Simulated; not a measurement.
Ligand exchange: KBr + C2H9NSi → KNH2 + C2H7BrSi

Species: KBr, singlet; C2H9NSi `CC[SiH2]N`, singlet; KNH2 `[NH2][K]`, singlet; C2H7BrSi `CC[SiH2]Br`, singlet. The partners trade Br for NH2: K–Br and Si–NH2 bonds give way to K–NH2 and Si–Br.

Shapes, held fixed at every level: PBE0-D4/def2-TZVP. Flexible molecules stand in one conformer, not always the lowest. Programs: an electronic-structure code. The zero-point and thermal change to 298 K, harmonic and unscaled (PBE0-D4/def2-TZVP), is -7.5 kJ/mol.

| level | kind | ΔH(298 K) (kJ/mol) | less CCSD(T)/def2-TZVPP |
| --- | --- | --- | --- |
| HF/def2-TZVPP | Hartree–Fock | +246.2 | +41.8 |
| PBE-D4/def2-TZVPP | GGA | +186.8 | -17.6 |
| r2SCAN-D4/def2-TZVPP | meta-GGA | +204.2 | -0.2 |
| PBE0-D4/def2-TZVPP | global hybrid | +203.7 | -0.7 |
| wB97M-V/def2-TZVPP | range-separated hybrid | +205.7 | +1.3 |
| wB97X-V/def2-TZVPP | range-separated hybrid | +208.9 | +4.5 |
| CCSD(T)/def2-SVP | coupled cluster or CI | +221.1 | +16.7 |
| CCSD(T)/def2-TZVPP | coupled cluster or CI | +204.4 | 0.0 |

The highest level, CCSD(T)/def2-TZVPP, gives ΔH(298 K) = +204.4 kJ/mol; the levels span +186.8 to +246.2. The column of differences is taken from that level and isn't an error. No measured value is set beside it here. Relativity is left out for Br. Outer-core shells of Br, K are correlated in most correlated rows, in sets that cover them unevenly.

Timing: 32 timed runs behind this (inputs of 2 to 13 atoms) needed 0.6 s to 2.2 min of wall time each (median 4 s), on 2 to 4 threads of Arm Neoverse V1 or Intel Xeon Platinum 8581C (where recorded). Among them: PBE-D4/def2-TZVPP single point (4 runs), 1.1 to 2.4 s each; PBE0-D4/def2-TZVP vibrational analysis (4 runs), 13 s to 2.2 min each. This isn't a like-for-like benchmark. Some hosts were shared, so the times are rough. The program was a development build.
